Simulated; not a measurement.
Cost and result up the ladder for CoCl(CO)4 (CoC₄ClO₄) (10 atoms). Total charge 0; singlet. Geometry: r2SCAN-D4/def2-SVP.

```xyz
10

Co   -0.0332    0.0730    0.0227
Cl   -0.9379    2.0764    0.6233
C     0.6618   -1.4664   -0.4374
O     1.1164   -2.4735   -0.7381
C    -1.1153    0.2087   -1.4237
O    -1.8200    0.3554   -2.3118
C    -0.7237   -0.5166    1.5900
O    -1.1842   -0.8252    2.5897
C     1.5395    0.9718    0.0314
O     2.4968    1.5963    0.0538
```

The program on 4 threads of Arm Neoverse V1 on a shared host. Times are rough, and most runs start from the orbitals of an earlier one. PBE0-D4/def2-TZVPD serves as the yardstick here, not as an exact answer. Differences are given only for rows in sets of like size (and for xTB, whose basis is part of the method), since another set adds its own error. Binding counts from free atoms at the same level (Co quartet, Cl doublet, C triplet, O triplet; other spins of the atoms weren't run), without zero-point energy or a counterpoise term.

The 6-31G sets use Cartesian d functions. B3LYP takes the VWN-RPA correlation. Correlated methods freeze 18 core orbitals; core or outer-core shells of Co are correlated, in sets that lack core-valence functions.

Run but left out: HF/STO-3G, HF/6-31G (restricted singlet, unstable in another Hartree–Fock run and untested here); MP2/def2-TZVP, CCSD(T)/def2-SVP (restricted singlet, unstable towards broken spin symmetry).

Correlated methods converge slowly with the basis.

| level | functions | wall time | binding energy per atom (eV) | difference from PBE0-D4/def2-TZVPD (eV) |
| --- | --- | --- | --- | --- |
| PBE-D4/def2-SVP | 161 | 2.1 s | 5.88 | – |
| B3LYP-D4/6-31G | 114 | 2.7 s | 4.79 | – |
| PBE0-D4/def2-SVP | 161 | 3.6 s | 5.33 | – |
| PBE-D4/def2-TZVP | 330 | 4.6 s | 5.72 | 0.48 |
| PBE-D4/def2-TZVPD | 402 | 8 s | 5.71 | 0.48 |
| PBE0-D4/def2-TZVP | 330 | 12 s | 5.24 | 0.00 |
| r2SCAN-D4/def2-TZVP (with forces) | 330 | 12 s | 5.40 | 0.17 |
| r2SCAN-D4/def2-TZVPD | 402 | 16 s | 5.40 | 0.16 |
| RPA@PBE/def2-TZVP | 330 | 17 s | 4.84 | -0.39 |
| B97M-V/def2-TZVP | 330 | 18 s | 5.27 | 0.04 |
| PBE0-D4/def2-TZVPD | 402 | 18 s | 5.24 | 0.00 |
